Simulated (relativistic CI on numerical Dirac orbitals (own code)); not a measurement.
# Line list: Forbidden lines, Es90+

Method of calculation: Dirac-Coulomb-Breit CI, KLI orbitals optimised for each configuration, QED by a radiative potential, unscaled Slater integrals (own radial code, finite nucleus).

Configuration list (outside the closed core 1s2): 2s2.2p5, 2s.2p6, 2s2.2p4.3s, 2s2.2p4.3p, 2s2.2p4.3d, 2p6.3s, 2p6.3p, 2p6.3d, 2s.2p5.3s, 2s.2p5.3p, 2s.2p5.3d, 2s2.2p4.4s, 2s2.2p4.4p, 2s2.2p4.4d, 2s2.2p4.4f, 2s2.2p3.3s2, 2s2.2p3.3s.3p, 2s2.2p4.5s, 2s2.2p3.3s.3d, 2s2.2p4.5p, 2s2.2p3.3p2, 2s2.2p4.5d, 2s2.2p4.5f, 2s2.2p4.5g, 2s2.2p3.3p.3d, 2s.2p5.4s, 2s.2p4.3s2, 2s2.2p3.3d2, 2s.2p5.4p, 2s.2p5.4d, 2s.2p5.4f, 2s.2p4.3s.3p, 2s.2p4.3s.3d, 2s.2p4.3p2, 2s.2p4.3p.3d, 2s.2p5.5s. Levels of other configurations are missing.

```csv
λ vac (nm),Lower,Upper,Type,A (s⁻¹),log gf
0.04320,2s2.2p5 2P°_3/2 [1],2s2.2p4.4f 2F°_5/2 [222],E2,2.25e+13,-2.42
0.04320,2s2.2p5 2P°_3/2 [1],2s2.2p4.4f 2D°_3/2 [221],E2,2.84e+13,-2.50
0.04320,2s2.2p5 2P°_3/2 [1],2s2.2p4.4f 2P°_1/2 [220],E2,3.00e+13,-2.77
0.04361,2s2.2p5 2P°_3/2 [1],2s2.2p4.4p 2F°_7/2 [192],E2,3.81e+12,-3.06
0.04827,2s2.2p5 2P°_3/2 [1],2s2.2p4.5f 2F°_7/2 [163],E2,1.05e+13,-2.53
0.04845,2s2.2p5 2P°_3/2 [1],2s2.2p4.5f 2D°_5/2 [150],E2,2.94e+13,-2.21
0.04845,2s2.2p5 2P°_3/2 [1],2s2.2p4.5f 2D°_3/2 [149],E2,1.76e+13,-2.61
0.04845,2s2.2p5 2P°_3/2 [1],2s2.2p4.5f 2F°_7/2 [148],E2,2.41e+13,-2.17
0.05192,2s2.2p5 2P°_3/2 [1],2s.2p5.3d 2D°_5/2 [118],E2,4.06e+13,-2.01
0.05195,2s2.2p5 2P°_3/2 [1],2s.2p5.3d 2F°_7/2 [117],E2,5.64e+13,-1.74
0.05217,2s2.2p5 2P°_3/2 [1],2s.2p5.3d 2D°_3/2 [115],E2,9.48e+13,-1.81
0.05221,2s2.2p5 2P°_3/2 [1],2s.2p5.3d 4D°_7/2 [114],E2,3.40e+13,-1.95
0.05222,2s2.2p5 2P°_3/2 [1],2s.2p5.3d 2D°_5/2 [113],E2,5.20e+13,-1.89
0.05268,2s2.2p5 2P°_3/2 [1],2s.2p5.3d 2D°_3/2 [111],E2,3.52e+13,-2.23
0.05271,2s2.2p5 2P°_3/2 [1],2s.2p5.3d 2P°_1/2 [110],E2,5.64e+13,-2.33
0.05271,2s2.2p5 2P°_3/2 [1],2s.2p5.3d 2F°_5/2 [109],E2,2.51e+13,-2.20
0.05298,2s2.2p5 2P°_3/2 [1],2s.2p5.3d 4D°_5/2 [108],E2,2.69e+13,-2.17
0.05301,2s2.2p5 2P°_3/2 [1],2s.2p5.3d 2F°_7/2 [106],E2,5.37e+13,-1.74
0.05367,2s2.2p5 2P°_1/2 [2],2s2.2p4.4f 2P°_3/2 [228],E2,5.50e+13,-2.02
0.05371,2s2.2p5 2P°_1/2 [2],2s2.2p4.4f 2F°_5/2 [225],E2,3.72e+13,-2.02
0.05380,2s2.2p5 2P°_3/2 [1],2s2.2p4.4f 2D°_5/2 [87],E2,4.32e+13,-1.95
0.05381,2s2.2p5 2P°_3/2 [1],2s2.2p4.4f 2D°_3/2 [86],E2,2.70e+13,-2.33
0.05381,2s2.2p5 2P°_3/2 [1],2s2.2p4.4f 2F°_7/2 [85],E2,3.81e+13,-1.88
0.05479,2s2.2p5 2P°_1/2 [2],2s2.2p4.3p 2P°_3/2 [184],E2,1.01e+13,-2.74
0.05501,2s2.2p5 2P°_3/2 [1],2s2.2p4.3p 2D°_5/2 [53],E2,6.05e+12,-2.78
0.05507,2s2.2p5 2P°_3/2 [1],2s2.2p4.3p 2F°_7/2 [51],E2,8.08e+12,-2.53
0.05508,2s2.2p5 2P°_3/2 [1],2s2.2p4.3p 2D°_3/2 [50],E2,7.74e+12,-2.85
0.07345,2s2.2p5 2P°_3/2 [1],2s2.2p4.3p 2P°_3/2 [13],E2,9.85e+12,-2.50
0.07350,2s2.2p5 2P°_1/2 [2],2s2.2p4.3p 2D°_5/2 [53],E2,5.91e+12,-2.54
0.08166,2s2.2p5 2P°_3/2 [1],2s2.2p4.3p 2D°_5/2 [7],E2,9.70e+12,-2.24
```

Terms are leading LS components. Brackets give the number of a level in order of energy, since labels repeat. The list gives strong lines, with weight on those to low levels, among the lowest 284 of 1520 levels, so that lines to higher ones, which can be the strongest, are missing. Levels whose partners in the same complex of configurations lie outside the list can be far off, and so can their lines. Rates are taken at the computed energies, electric ones in the length gauge.

At this charge energies of transitions that change n are usually good to better than 1 %, and those within a shell (Δn = 0) to a few per cent.

LS names give the leading component of a level, which can be under half, so a name can repeat, a term be missing and a line seem to break the LS rules.

Cost: the run behind this took 2.6 s of wall time on one thread (processor not recorded).
